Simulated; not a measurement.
`OC(F)([SiH3])[SeH]` + `BCl` → `ClB[SeH]` + `OC(F)[SiH3]`  (formal exchange of groups at the Se–C bond)

Computed with an electronic-structure code on PBE0-D4/def2-TZVP structures; ΔE is electronic, products minus reactants. CCSD(T)/CBS is the MP2 limit (def2-TZVPP, def2-QZVPP) plus CCSD(T) − MP2 in def2-TZVPP, frozen cores. This one scheme is used for every species. DFT in def2-TZVPP. B3LYP here is the variant with VWN-RPA as its local correlation; programs differ in this. For Se outer-core shells are correlated without core-valence functions, which leaves a few kJ/mol of doubt a bond. Scalar relativity is left out up to krypton. One conformer a species, not always the lowest.

```csv
level,ΔE (kcal/mol),difference from CCSD(T)/CBS
LDA (SPW92),-29.6,-0.4
PBE-D4,-29.1,0.1
BLYP-D4,-27.5,1.7
B97M-V,-29.9,-0.7
B3LYP-D4,-28.6,0.6
r2SCANh-D4,-29.9,-0.7
B2PLYP,-29.8,-0.6
PBE-QIDH,-30.7,-1.5
PBE,-30.0,-0.8
BLYP,-29.5,-0.3
B3LYP,-30.2,-1.0
CAM-B3LYP,-29.9,-0.7
CCSD(T)/def2-SVP,-31.1,-1.9
HF/def2-TZVPP,-31.2,-2.0
CCSD/def2-TZVPP,-29.7,-0.5
CCSD(T)/def2-TZVPP,-29.2,0.0
CCSD(T)/CBS,-29.2,0
```

Largest T1 diagnostic among the species: 0.012.

From BLYP to BHLYP (50 % exact exchange), in def2-TZVPP and without D4, ΔE moves by −1.3 kcal/mol. In def2-TZVPP, CCSD(T) changes the Hartree–Fock value by +2.0 kcal/mol (the triples alone add +0.5 kcal/mol) and MP2 changes it by +1.6 kcal/mol.

CCSD(T)/CBS has its own doubt, a few kJ/mol and more with outer-core shells, so smaller differences from it don't rank the levels.

Wall-clock times of runs on species here (4 to 10 atoms): BLYP-D4/def2-TZVPP single point (4 runs), 0.5 to 3 s each; B3LYP-D4/def2-TZVPP single point (4 runs), 0.7 to 6.5 s each; B97M-V/def2-TZVPP single point (4 runs), 1.7 to 11 s each; PBE0-D4/def2-TZVP vibrational analysis (4 runs), 3.1 s to 2.7 min each. They ran on 2 to 4 threads of Arm Neoverse V1 or virtual AMD Turin (where recorded). Some hosts were shared, so the times are rough. The program was a development build.
